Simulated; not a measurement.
C2H7GeNSi can be A, `[SiH3]N=C=[CH][GeH3]`, or B, `[GeH3][NH]C1=C[SiH2]1`.

Gas-phase electronic energies from the program, PBE0-D4/def2-TZVP geometries. CCSD(T)/CBS adds triple-zeta CCSD(T) − MP2 to the extrapolated MP2 energy (def2 sets, frozen cores). DFT in def2-TZVPP. B3LYP here is the variant with VWN-RPA as its local correlation; programs differ in this. For Ge outer-core shells are correlated without core-valence functions, which leaves a few kJ/mol of doubt a bond. Scalar relativity is left out up to krypton. Each species was taken in one conformer, which may not be the lowest.

Question: Which is lower in electronic energy at CCSD(T)/CBS, and by how much? (Estimate.)

Answer: the program gave: A, by 19.8 kcal/mol.

Question: Give E(B) − E(A) in kcal/mol with B3LYP-D4, HF/def2-TZVPP, CCSD/def2-TZVPP, B2PLYP, CCSD(T)/def2-TZVPP, PBE0-D4, B3LYP. (Best estimate.)

Answer: The calculation gave: B3LYP-D4 23.9, HF/def2-TZVPP 28.5, CCSD/def2-TZVPP 21.6, B2PLYP 23.8, CCSD(T)/def2-TZVPP 21.3, PBE0-D4 18.0, B3LYP 25.0. None reverses the order clearly.

Largest T1 diagnostic: 0.013.

In def2-TZVPP, CCSD(T) changes the Hartree–Fock value by −7.2 kcal/mol (the triples alone add −0.3 kcal/mol) and MP2 changes it by −7.9 kcal/mol. From PBE to PBE0 (25 % exact exchange), in def2-TZVPP and without D4, E(B) − E(A) moves by −1.1 kcal/mol.

Wall-clock times of runs on species here (12 atoms): PBE0-D4/def2-TZVPP single point (2 runs), 4.9 to 6 s each; B3LYP-D4/def2-TZVPP single point (2 runs), 8 to 8.5 s each; PBE0-D4/def2-TZVP vibrational analysis, 4 min; CCSD(T)/def2-TZVPP single point (2 runs), 4.4 to 6.9 min each. They ran on 4 threads of Arm Neoverse V1 or Intel Xeon Platinum 8488C (where recorded). Some hosts were shared with other jobs. The program was a development build.
